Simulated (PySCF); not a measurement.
Ground-state electric properties of a mixed set of molecules.

All values: CAM-B3LYP/def2-SVPD (PySCF) at PBE0-D3(BJ)/def2-SVP geometries, gas phase, one conformer each. Core orbitals are frozen in the response; Δα² is half the sum of the squared differences of the principal polarisabilities. Atoms past krypton carry effective core potentials. The calculation is non-relativistic apart from the core potentials, for arsenic and selenium too.

(1) Rank by dipole moment, highest first.
A. `[CH3:1][CH2:2][c:3]1[cH:4][cH:5][c:6]([F:7])[cH:8][cH:9]1` with C1–C2–C3–C4 89°
B. `[CH3:1][CH2:2]/[CH:3]=[CH:4]/[Se:5][CH3:6]` with C1–C2–C3–C4 116°, C3–C4–Se5–C6 1°
C. `[BH3-][AsH2+]C`
D. `[O]=[Mo](=[O])([CH2][SiH3])[CH2][SiH3]` (MoO2(CH2SiH3)2)
E. `[CH3:1][CH2:2][Se:3][CH:4]1[CH2:5][CH2:6]1` with C1–C2–Se3–C4 67°, C2–Se3–C4–C5 67°

(2) Rank by polarisability anisotropy Δα, highest first.
A. MoO2(CH2SiH3)2, `[O]=[Mo](=[O])([CH2][SiH3])[CH2][SiH3]`
B. `[F:1][C:2]([F:3])=[C:4]([F:5])[CH2:6][CH2:7][SiH3:8]` with C2–C4–C6–C7 119°, C4–C6–C7–Si8 178°
C. `[CH3:1][CH2:2][Se:3][CH:4]1[CH2:5][CH2:6]1` with C1–C2–Se3–C4 67°, C2–Se3–C4–C5 67°
D. `[BH3-][AsH2+]C`
E. `CC1=C[C@@]2(C=C1)C[C@H]2F`
F. `[CH3:1][C@@H:2]1[CH2:3][CH2:4][CH2:5][Se:6]1` with C1–C2–C3–C4 -162°, C2–C3–C4–C5 53°, C3–C4–C5–Se6 -39°, C4–C5–Se6–C2 14°

(3) Rank by mean static polarisability, highest first.
A. `[BH3-][AsH2+]C`
B. `CC1=C[C@@]2(C=C1)C[C@H]2F`
C. `[O]=[Mo](=[O])([CH2][SiH3])[CH2][SiH3]`
D. `CC/C=C/[Se]C`
E. `FC(F)=C(F)CC[SiH3]`
F. `C[C@@H]1CCC[Se]1`

## Answers

(1) C (4.60 D), D (3.91 D), A (1.98 D), E (1.63 D), B (1.38 D).

(2) A (9.04 Å³), E (6.88 Å³), B (5.03 Å³), C (3.75 Å³), F (3.04 Å³), D (2.51 Å³).

(3) C (19.00 Å³), D (13.90 Å³), B (13.62 Å³), F (12.76 Å³), E (11.87 Å³), A (9.55 Å³).

All values together:

```csv
SMILES,formula,μ (D),HOMO (eV),LUMO (eV),α (Å³),Δα (Å³),electrons,α per electron (Å³),ΔSCF removal energy (eV)
FC(F)=C(F)CC[SiH3],C4H7F3Si,1.42,-8.68,0.85,11.87,5.03,72,0.165,9.63
CC/C=C/[Se]C,C5H10Se,1.38,-7.05,0.87,13.90,6.71,74,0.188,7.83
CC[Se]C1CC1,C5H10Se,1.63,-7.36,0.99,12.95,3.75,74,0.175,8.19
[O]=[Mo](=[O])([CH2][SiH3])[CH2][SiH3],C2H10MoO2Si2,3.91,-9.88,-1.73,19.00,9.04,108,0.176,–
CC1=C[C@@]2(C=C1)C[C@H]2F,C8H9F,1.50,-7.51,0.33,13.62,6.88,66,0.206,8.13
[BH3-][AsH2+]C,CH8AsB,4.60,-9.71,0.66,9.55,2.51,52,0.184,10.60
CCc1ccc(F)cc1,C8H9F,1.98,-8.15,0.54,13.75,6.96,66,0.208,8.84
C[C@@H]1CCC[Se]1,C5H10Se,2.01,-7.20,0.89,12.76,3.04,74,0.172,8.04
```

Conformers: `[F:1][C:2]([F:3])=[C:4]([F:5])[CH2:6][CH2:7][SiH3:8]` with C2–C4–C6–C7 119°, C4–C6–C7–Si8 178°; `[CH3:1][CH2:2]/[CH:3]=[CH:4]/[Se:5][CH3:6]` with C1–C2–C3–C4 116°, C3–C4–Se5–C6 1°; `[CH3:1][CH2:2][Se:3][CH:4]1[CH2:5][CH2:6]1` with C1–C2–Se3–C4 67°, C2–Se3–C4–C5 67°; `[O]=[Mo](=[O])([CH2][SiH3])[CH2][SiH3]` (singlet state); `[CH3:1][CH2:2][c:3]1[cH:4][cH:5][c:6]([F:7])[cH:8][cH:9]1` with C1–C2–C3–C4 89°; `[CH3:1][C@@H:2]1[CH2:3][CH2:4][CH2:5][Se:6]1` with C1–C2–C3–C4 -162°, C2–C3–C4–C5 53°, C3–C4–C5–Se6 -39°, C4–C5–Se6–C2 14°.

A dash marks a removal energy that wasn't run or isn't settled.

Problem. By how much does the ΔSCF value exceed −ε(HOMO) over the species that have both?

Solution. By 0.62 to 0.95 eV, 0.80 eV on average, over 7 species.

Cost: 8 timed runs behind this (TDDFT CAM-B3LYP/def2-SVPD; inputs of 11 to 18 atoms) took 68 s to 4 min of wall time each (median 92 s), on one thread of various Arm Neoverse and Intel Xeon processors (where recorded). Some hosts were shared with other jobs, which can slow a run.
